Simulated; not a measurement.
The gradient vanishes at this geometry of C3H7Si.

```xyz
11

C      0.0343    -0.6341     0.5258
C      1.2218     0.0806    -0.1727
Si    -0.0891     1.2972    -0.8009
C     -1.1746    -0.1865    -0.3388
H     -0.0789    -0.2507     1.5425
H      0.1509    -1.7211     0.5919
H      1.6353    -0.5319    -0.9766
H      2.0331     0.4183     0.4704
H     -0.2824     2.4354     0.1581
H     -2.1200    -0.0447     0.1826
H     -1.3302    -0.8625    -1.1822
```
Charge 0, spin multiplicity 2.

Minimum or saddle, according to PBE0/def2-TZVP, unrestricted?

Minimum. Harmonic wavenumbers (cm⁻¹): 166, 411, 554, 590, 650, 676, 792, 812, 895, 930, 965, 968, 1049, 1134, 1203, 1231, 1285, 1434, 1452, 1480, 2138, 3035, 3084, 3086, 3102, 3153, 3154. At this point <S²> = 0.75.
